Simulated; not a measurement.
Q: The table gives one normalised radial function P(r) = r R(r) (large component) of U in [Rn] 5f3 6d1 7s2 (r in bohr). Method: Dirac Kohn-Sham, LDA (Slater exchange, Perdew-Wang correlation), spin-unpolarised, spherical densities, finite nucleus; open shells are shared between the two j in proportion to 2j + 1; Fermi nuclear charge, rms radius 5.8571 fm; computed with a radial shooting solver on a logarithmic mesh with Libxc functionals.

| r | P |
|---|---|
| 0.002706 | 0.0001 |
| 0.003176 | 0.0001 |
| 0.003727 | 0.0002 |
| 0.004373 | 0.0002 |
| 0.005132 | 0.0004 |
| 0.006023 | 0.0006 |
| 0.007068 | 0.0009 |
| 0.008294 | 0.0014 |
| 0.009733 | 0.0021 |
| 0.01142 | 0.0032 |
| 0.0134 | 0.0048 |
| 0.01573 | 0.0071 |
| 0.01846 | 0.0104 |
| 0.02166 | 0.0151 |
| 0.02542 | 0.0216 |
| 0.02983 | 0.0302 |
| 0.03501 | 0.0414 |
| 0.04108 | 0.0551 |
| 0.04821 | 0.0709 |
| 0.05657 | 0.0877 |
| 0.06639 | 0.1032 |
| 0.07791 | 0.1139 |
| 0.09143 | 0.1153 |
| 0.1073 | 0.1025 |
| 0.1259 | 0.0720 |
| 0.1478 | 0.0234 |
| 0.1734 | -0.0382 |
| 0.2035 | -0.1011 |
| 0.2388 | -0.1485 |
| 0.2802 | -0.1626 |
| 0.3288 | -0.1315 |
| 0.3859 | -0.0551 |
| 0.4528 | 0.0517 |
| 0.5314 | 0.1606 |
| 0.6236 | 0.2377 |
| 0.7318 | 0.2548 |
| 0.8588 | 0.1990 |
| 1.008 | 0.0776 |
| 1.183 | -0.0853 |
| 1.388 | -0.2577 |
| 1.629 | -0.4094 |
| 1.911 | -0.5185 |
| 2.243 | -0.5756 |
| 2.632 | -0.5823 |
| 3.089 | -0.5479 |
| 3.625 | -0.4845 |
| 4.254 | -0.4038 |
| 4.992 | -0.3163 |
| 5.858 | -0.2311 |
| 6.874 | -0.1558 |
| 8.067 | -0.0958 |
| 9.467 | -0.0531 |
| 11.11 | -0.0262 |
| 13.04 | -0.0114 |

Which n and l does it have? It may be an empty orbital.

A: n = 6, l = 2: the number of nodes gives n - l - 1 = 3, the rise at small r points to l (this Dirac orbital starts outside the nucleus as r^gamma with gamma = sqrt((l + 1)^2 - (Z/c)^2) = 2.92; the j = 5/2 orbital of l + 1 starts with the same power, but with a smaller coefficient, and then steepens), and the extent must fit the shell. The curve is that of 6d5/2; the two j differ most near the nucleus, where j = l - 1/2 has the larger amplitude, and in heavy atoms j = l - 1/2 is also the more compact. 6d5/2: eigenvalue -2.297 eV, 3 radial nodes at r = 0.157, 0.420, 1.09 bohr, <r> = 3.36 bohr, 90 % of the charge inside 5.35 bohr.

Run time: the calculation behind this took 0.28 s on one thread of Arm Neoverse N1. The host was shared, so the time is rough.
